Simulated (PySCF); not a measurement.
Choosing a molecule for a target property.

Each SMILES stands for a single optimised conformer of the isolated species, non-relativistic unless stated; the electronic structure was computed with PySCF and density fitting.

Dipoles, sizes and rotational constants follow the conformer. The torsions of the flexible species, by atom-mapped SMILES:
- `[H]/[N:6]=[C:5](\[C:3]([C:2]#[CH:1])=[CH2:4])[C:7]([F:8])([F:9])[F:10]`: C2–C3–C5–N6 0°, C3–C5–C7–F8 -59°
- `[CH2:1]=[CH:2][c:3]1[cH:4][s:5][cH+:6][s:7]1`: C1–C2–C3–C4 180°
- `[CH:1]#[C:2][P@@:3](=[O:4])([OH:5])[c:6]1[cH:7][cH:8][c:9]([Cl:10])[cH:11][cH:12]1`: C2–P3–C6–C7 -52°, H–O5–P3–C2 -118°
- `[CH3:1][CH2:2][CH2:3][c:4]1[cH:5][cH:6][c:7]([F:8])[cH:9][cH:10]1`: C1–C2–C3–C4 180°, C2–C3–C4–C5 89°
- `[CH2:1]=[CH:2][C@@H:3]1[C@@H:4]([CH3:5])[P@@:6]1(=[NH:7])/[CH:8]=[CH:9]/[CH3:10]`: C1–C2–C3–C4 -145°, C4–P6–C8–C9 -145°
- `[CH3:1][C:2]#[C:3]/[P:4]=[C:5](/[CH2:6][CH3:7])[N:8]([CH3:9])[CH3:10]`: P4–C5–C6–C7 -114°, P4–C5–N8–C9 26°

The conformers of `COC1=CC[P@@](C)(=S)C1` aren't listed.

Question: Wanted: HOMO energy between -6.6 eV and -5.6 eV (PBE0/pcSseg-1) and HOMO–LUMO gap above 6.3 eV (PBE0/pcSseg-1), at GFN2-xTB geometries. Which candidate meets both?
A. `CCCC1=CC=C(F)C=C1`
B. `CC#C/P=C(/CC)N(C)C`
C. `COC1=CC[P@@](C)(=S)C1`
D. `[C@@H]1(C=C)[C@@H](C)[P@]1(/C=C/C)=N`
E. `C=Cc1cs[cH+]s1`
F. `[H]/N=C(\C(=C)C#C)C(F)(F)F`
G. `c1c([P@](O)(C#C)=O)ccc(c1)Cl`

Answer: C. Computed values:
```csv
species,HOMO energy,HOMO–LUMO gap
C=Cc1cs[cH+]s1,-11.91 eV,4.14 eV
[H]/N=C(\C(=C)C#C)C(F)(F)F,-7.90 eV,5.59 eV
c1c([P@](O)(C#C)=O)ccc(c1)Cl,-7.63 eV,6.15 eV
CCCC1=CC=C(F)C=C1,-6.92 eV,6.49 eV
COC1=CC[P@@](C)(=S)C1,-6.37 eV,6.74 eV
[C@@H]1(C=C)[C@@H](C)[P@]1(/C=C/C)=N,-5.96 eV,5.25 eV
CC#C/P=C(/CC)N(C)C,-5.19 eV,4.47 eV
```

Time and hardware: 7 timed runs behind this (PBE0/pcSseg-1 NMR shielding; inputs of 12 to 24 atoms) took 18 s to 3.1 min of wall time each (median 52 s), on one thread of Arm Neoverse V1 or Arm Neoverse V2 (where recorded). Some hosts were shared, so the times are rough.
